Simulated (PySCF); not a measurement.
NMR problem set

- shieldings: GIAO PBE0/pcSseg-1
- GFN2-xTB structure
- program: PySCF 2.14.0 with density-fitted response routines
- rapidly exchanging positions averaged, relativity neglected, one conformer, gas phase

Scale: TMS for ¹H (σ = 31.72 ppm), ¹³C (σ = 186.93 ppm) (reference shieldings calculated alike). Splittings of carbon signals by F and P are missing where no couplings were computed. Where no couplings were computed, multiplicities follow the n + 1 count of equivalent neighbours, and m marks all less simple cases (inequivalent or close neighbours, rings, F or P nearby). Shifts are as computed. Against solution values, carbons near 30 ppm lie about +3 ppm off and those near 130 ppm about +5 ppm. Of 1211 compounds with measured shifts, 218 miss one by over three times the rms of a fit or turn the order of signals round; such compounds aren't used in these exercises.

(1) C$_{7}$H$_{6}$NP. ¹H NMR (300 MHz, computed): δ 8.30 (m, 1H), 8.14 (m, 1H), 7.90 (m, 1H), 2.95 (m, 3H). ¹³C{¹H} NMR (computed): δ 182.2, 148.5, 144.0, 141.0, 135.3, 125.5, 27.4. Give a structure.

(2) C$_{3}$H$_{12}$Si$_{4}$. ¹H NMR (500 MHz, computed): δ 6.94 (m, 1H), 5.97 (m, 1H), 4.97 (m, 1H), 4.26 (m, 1H), 4.24 (m, 2H), 4.18 (m, 2H), 4.12 (m, 1H), 1.99 (d, 3H). ¹³C{¹H} NMR (computed): δ 157.2 (CH), 127.4 (CH), 29.0 (CH3). Give a structure.

Answers

(1) `c1c(C)pc(C#N)cc1`. 7 carbon signals for 7 carbons: no two carbons are equivalent. Carbon types of the structure: 3 × C, 3 × CH, 1 × CH3, which accounts for all hydrogens. δC 182.2, 148.5: substituted aromatic carbon. δC 144.0, 141.0, 135.3: aromatic CH. δC 125.5: nitrile carbon; C≡N carbons fall here, among the sp2 signals but without a proton. δH 8.30, 8.14, 7.90: hydrogen on an aromatic CH; ring-current deshielding.

The shifts were computed for this structure.

(2) SMILES C(/C)=C/[SiH]1[SiH2][SiH2][SiH2]1. Rings plus π bonds: 2 (1 ring in the answer). 3 carbon signals for 3 carbons: no two carbons are equivalent. Carbon types of the structure: 2 × CH, 1 × CH3, leaving 7 H on heteroatoms. δC 157.2, 127.4: alkene CH; the olefinic region. δC 29.0: allylic methyl carbon; aliphatic region, no heteroatom directly attached. δH 6.94, 5.97: hydrogen on an alkene CH; a vinylic proton, deshielded by the sp2 carbon and the C=C anisotropy. δH 1.99: hydrogen on an allylic methyl carbon; allylic position.

This is the structure that produced the data.

Time and hardware: of two timed runs behind this (PBE0/pcSseg-1 NMR shielding; inputs of 15 to 19 atoms), the shorter took 60 s of wall time and the longer 98 s, on one thread of Arm Neoverse V1 (where recorded). Some hosts were shared with other jobs, which can slow a run.
